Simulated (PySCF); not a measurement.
Species: C8H8SSi.
Numbering: `[SH:1][c:2]1[cH:3][cH:4][cH:5][c:6]2[c:7]1[CH:8]=[CH:9][SiH2:10]2` (hydrogens: H11 on S1; H12 on C3; H13 on C4; H14 on C5; H15 on C8; H16 on C9; H17, H18 on Si10)

Method: PySCF, PBE0-D3(BJ)/def2-SVP geometry optimisation, gas phase; density fitting, grid level 1; the optimiser is geomeTRIC in internal coordinates, started from a GFN2-xTB structure with every atom displaced at random (about 0.01 Å).

Step 0: E = -27110.2665 eV
```
atom  x, y, z in Å  |  force x, y, z in eV/Å
S1      2.0015    2.8645   -0.2151   -1.560   0.683  -0.121
C2      1.5574    1.1631   -0.2283    0.517   0.799   0.014
C3      2.5332    0.1916   -0.1574    2.088  -0.024   0.218
C4      2.2468   -1.1437   -0.1566   -3.536   0.491  -0.307
C5      0.8793   -1.5409   -0.2459    0.832   0.826   0.161
C6     -0.1141   -0.5752   -0.3162    0.251  -1.034   0.015
C7      0.2372    0.7823   -0.3087   -0.676   0.134  -0.123
C8     -0.8877    1.6992   -0.4013   -0.941  -1.142   0.133
C9     -2.1191    1.1424   -0.4524   -0.050  -0.198  -0.158
Si10   -1.9923   -0.7432   -0.4300    1.025   1.430  -0.258
H11     3.2892    2.7040   -0.1203    1.380  -0.291   0.101
H12     3.5991    0.4856   -0.0780   -0.473  -0.019  -0.068
H13     2.9661   -1.8789   -0.0990    2.013  -1.678   0.163
H14     0.6104   -2.5808   -0.2315   -0.037  -0.725  -0.034
H15    -0.7247    2.7492   -0.3971    0.166   1.243  -0.052
H16    -3.0115    1.7484   -0.5348   -0.302   0.294   0.023
H17    -2.5824   -1.3535    0.7412   -0.447  -0.487   0.664
H18    -2.4282   -1.3849   -1.6739   -0.252  -0.302  -0.371
```

Step 1: E = -27110.5640 eV
```
atom  x, y, z in Å  |  force x, y, z in eV/Å
S1      1.9577    2.8960   -0.2187    0.573  -0.041   0.046
C2      1.5792    1.1704   -0.2235   -0.038  -0.027   0.002
C3      2.5749    0.1821   -0.1528   -0.239   0.112  -0.090
C4      2.2317   -1.1629   -0.1607    0.541  -0.594   0.129
C5      0.8951   -1.5643   -0.2290   -0.084  -0.127  -0.051
C6     -0.1008   -0.6007   -0.3091   -0.076   0.123   0.004
C7      0.2324    0.7761   -0.3054    0.078  -0.105   0.025
C8     -0.9154    1.6945   -0.3917    0.002   0.336  -0.052
C9     -2.1533    1.1649   -0.4817    0.006  -0.138   0.075
Si10   -1.9785   -0.7001   -0.4364   -0.064  -0.034   0.016
H11     3.3128    2.7414   -0.1031   -0.506   0.083  -0.044
H12     3.6224    0.4775   -0.1078    0.123   0.007   0.039
H13     3.0340   -1.9305   -0.0980   -0.441   0.463  -0.054
H14     0.6431   -2.6310   -0.2258    0.048   0.106  -0.005
H15    -0.7411    2.7831   -0.3883    0.002  -0.210   0.003
H16    -3.0434    1.7943   -0.5474    0.015  -0.025  -0.007
H17    -2.6232   -1.3659    0.7425    0.032   0.060  -0.044
H18    -2.4671   -1.3958   -1.6682    0.029   0.012   0.008
```

Q: Estimate the geometry and energy of step 2. (The exact step hangs on the optimiser's Hessian estimate; all steps are aligned on step 1, rigid shifts and turns removed.)

A: E = -27110.5777 eV, largest force 0.155 eV/Å
```
atom  x, y, z in Å  |  force x, y, z in eV/Å
S1      1.9767    2.8954   -0.2224    0.049   0.004   0.001
C2      1.5766    1.1726   -0.2267    0.000  -0.047   0.009
C3      2.5644    0.1790   -0.1522    0.141   0.062  -0.004
C4      2.2347   -1.1709   -0.1549   -0.034  -0.017   0.004
C5      0.8941   -1.5609   -0.2355   -0.029  -0.085   0.004
C6     -0.1019   -0.5950   -0.3119    0.027   0.046  -0.009
C7      0.2296    0.7822   -0.3079    0.105  -0.028   0.002
C8     -0.9173    1.7041   -0.3952   -0.037  -0.079  -0.004
C9     -2.1497    1.1575   -0.4732   -0.051   0.089   0.015
Si10   -1.9771   -0.7029   -0.4358    0.017  -0.028   0.005
H11     3.3134    2.7370   -0.1077   -0.071  -0.006  -0.007
H12     3.6153    0.4741   -0.0945    0.007  -0.005   0.012
H13     3.0294   -1.9241   -0.0926   -0.104   0.114  -0.015
H14     0.6408   -2.6240   -0.2374   -0.010  -0.008  -0.001
H15    -0.7450    2.7873   -0.3946    0.005  -0.038   0.000
H16    -3.0442    1.7796   -0.5372   -0.022   0.000  -0.008
H17    -2.6179   -1.3645    0.7427    0.001   0.017   0.001
H18    -2.4614   -1.3975   -1.6684    0.007   0.011  -0.005
```

The energy changes by -0.0137 eV. The first-order estimate −F·Δx gives -0.0292 eV and the mean of the old and new forces, exact on a quadratic surface, -0.0138 eV. The step makes an angle of 63° with the force vector and moves no atom by more than 0.019 Å.

The cost below is that of the whole optimisation. The run took 6.2 min of wall time on one thread, Intel Xeon at 2.50 GHz (x86_64), shared host, and the process peaked at 0.85 GiB of memory.
